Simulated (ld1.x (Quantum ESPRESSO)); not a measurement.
# Pseudopotential generation for Po: TM, PBE, scalar-relativistic.

The input file (ld1.x (Quantum ESPRESSO) 7.5):

```
&input
   title='Po', zed=84., rel=1, dft='PBE', iswitch=3,
   config='[Xe] 4f14 5d10 5f-2 6s2 6p3',
   nld=4, rlderiv=2.75, eminld=-5.0, emaxld=5.0, deld=0.02
 /
 &inputp
   pseudotype=2, tm=.true., lloc=-2, rcloc=2.00,
   nlcc=.false.,
   file_pseudopw='Po.UPF', file_wfcaegen='ae.wfc', file_wfcncgen='nc.wfc', file_beta='beta', file_chi='chi'
 /
4
6S  1  0   2.00   0.00  1.70  1.70  0.0
6P  2  1   3.00   0.00  2.40  2.40  0.0
5D  3  2  10.00   0.00  1.10  1.10  0.0
5F  4  3  -2.00   0.20  2.55  2.55  0.0
 &test
   configts(1)='5d10 6s2 6p3'
 /
```

Command:

```bash
ld1.x < Po.in > Po.out
```

Output (shortened: banner, matrices, multipoles, cross overlaps and the repeated all-electron block are left out):

```
Program LD1 v.7.5
     --------------------------- All-electron run ----------------------------

     Po
     scalar relativistic calculation

     atomic number is 84.00
     dft =PBE   lsd =0 sic =0 latt =0  beta=0.20 tr2=1.0E-14
     Exchange-correlation= PBE
                           (   1   4   3   4   0   0   0)
     mesh =1283 r(mesh) =  98.90732 a.u. xmin = -7.00 dx = 0.01250
     1 Ry =  13.60569312 eV, c = 137.03599908

     n l     nl                  e(Ry)          e(Ha)          e(eV)
     1 0     1S 1( 2.00)     -6857.3646     -3428.6823    -93299.1984
     2 0     2S 1( 2.00)     -1238.1279      -619.0639    -16845.5882
     2 1     2P 1( 6.00)     -1055.8668      -527.9334    -14365.7994
     3 0     3S 1( 2.00)      -300.9735      -150.4868     -4094.9535
     3 1     3P 1( 6.00)      -249.1043      -124.5522     -3389.2370
     4 0     4S 1( 2.00)       -70.4844       -35.2422      -958.9896
     4 1     4P 1( 6.00)       -53.4993       -26.7496      -727.8947
     3 2     3D 1(10.00)      -197.9131       -98.9565     -2692.7449
     5 0     5S 1( 2.00)       -13.2656        -6.6328      -180.4870
     5 1     5P 1( 6.00)        -8.4349        -4.2174      -114.7626
     4 2     4D 1(10.00)       -34.3628       -17.1814      -467.5300
     4 3     4F 1(14.00)       -13.3569        -6.6785      -181.7299
     5 2     5D 1(10.00)        -3.0699        -1.5350       -41.7685
     6 0     6S 1( 2.00)        -1.8361        -0.9181       -24.9819
     6 1     6P 1( 3.00)        -0.9533        -0.4766       -12.9697

     final scf error:  4.3E-15 reached in  26 iterations

     Etot =  -44384.762375 Ry,  -22192.381188 Ha, -603885.456213 eV

     Ekin =   50552.241162 Ry,   25276.120581 Ha,  687798.279926 eV
     Encl = -111056.623106 Ry,  -55528.311553 Ha,-1511002.333262 eV
     Eh   =   16924.713000 Ry,    8462.356500 Ha,  230272.451269 eV
     Exc  =    -805.093430 Ry,    -402.546715 Ha,  -10953.854146 eV

     normalization and overlap integrals

     s(1S/1S) =  1.000000  <r> =   0.0155  <r2> =    0.0003  r(max) =   0.0095
     s(2S/2S) =  1.000000  <r> =   0.0654  <r2> =    0.0051  r(max) =   0.0554
     s(2P/2P) =  1.000000  <r> =   0.0597  <r2> =    0.0044  r(max) =   0.0465
     s(3S/3S) =  1.000000  <r> =   0.1687  <r2> =    0.0326  r(max) =   0.1563
     s(3P/3P) =  1.000000  <r> =   0.1711  <r2> =    0.0340  r(max) =   0.1563
     s(4S/4S) =  1.000000  <r> =   0.3700  <r2> =    0.1544  r(max) =   0.3479
     s(4P/4P) =  1.000000  <r> =   0.3954  <r2> =    0.1775  r(max) =   0.3703
     s(3D/3D) =  1.000000  <r> =   0.1551  <r2> =    0.0281  r(max) =   0.1280
     s(5S/5S) =  1.000000  <r> =   0.8092  <r2> =    0.7329  r(max) =   0.7552
     s(5P/5P) =  1.000000  <r> =   0.9207  <r2> =    0.9543  r(max) =   0.8346
     s(4D/4D) =  1.000000  <r> =   0.4143  <r2> =    0.1979  r(max) =   0.3750
     s(4F/4F) =  1.000000  <r> =   0.4290  <r2> =    0.2190  r(max) =   0.3351
     s(5D/5D) =  1.000000  <r> =   1.1722  <r2> =    1.5824  r(max) =   0.9942
     s(6S/6S) =  1.000000  <r> =   2.0152  <r2> =    4.5670  r(max) =   1.7668
     s(6P/6P) =  1.000000  <r> =   2.6245  <r2> =    7.8200  r(max) =   2.2405

     ------------------------ End of All-electron run ------------------------

     --------------------- Generating NC pseudopotential ---------------------

      Generating local potential from pseudized AE potential:
      Matching radius rcloc =   2.0000
      Enforcing V''(0)=0 (lloc=-2)

      Local pseudo, rcloc= 2.002 Estimated cut-off energy=     8.00 Ry

      Wfc   6S  rcut= 1.681  Using Troullier-Martins method

      Wfc   6P  rcut= 2.385  Using Troullier-Martins method

      Wfc   5D  rcut= 1.099  Using Troullier-Martins method

      Wfc   5F  rcut= 2.571  Using Troullier-Martins method

     ------------------- End of pseudopotential generation -------------------

     Computing logarithmic derivative in   2.75372
     Computing logarithmic derivative in   2.75372
     Computing the partial wave expansion
     R is outside the sphere for l=    0 j= 0.00
     R is outside the sphere for l=    1 j= 0.00
     R is outside the sphere for l=    2 j= 0.00
     R is outside the sphere for l=    3 j= 0.00

     ---------------------- Testing the pseudopotential ----------------------

     Po
     scalar relativistic calculation

     atomic number is 84.00   valence charge is 16.00
     dft =PBE   lsd =0 sic =0 latt =0  beta=0.20 tr2=1.0E-14
     mesh =1283 r(mesh) =  98.90732 xmin = -7.00 dx = 0.01250

     n l     nl             e AE (Ry)        e PS (Ry)    De AE-PS (Ry)
     3 2     5D   1(10.00)       -3.06993       -3.06993        0.00000
     1 0     6S   1( 2.00)       -1.83613       -1.83614        0.00001
     2 1     6P   1( 3.00)       -0.95326       -0.95326        0.00000

     eps = 7.8E-15  iter =  8

     Etot =  -44384.762375 Ry,  -22192.381188 Ha, -603885.456213 eV
     Etotps =  -163.938684 Ry,     -81.969342 Ha,   -2230.499429 eV

     Ekin =      87.594507 Ry,      43.797253 Ha,    1191.783976 eV
     Encl =    -310.301568 Ry,    -155.150784 Ha,   -4221.867907 eV
     Ehrt =     131.835089 Ry,      65.917544 Ha,    1793.707761 eV
     Ecxc =     -17.095366 Ry,      -8.547683 Ha,    -232.594304 eV
     Epseu=     -55.971346 Ry,     -27.985673 Ha,    -761.528956 eV

     ---------------------- End of pseudopotential test ----------------------
```

Generation and configuration tests took about 1.5 s on one core of a shared server CPU.
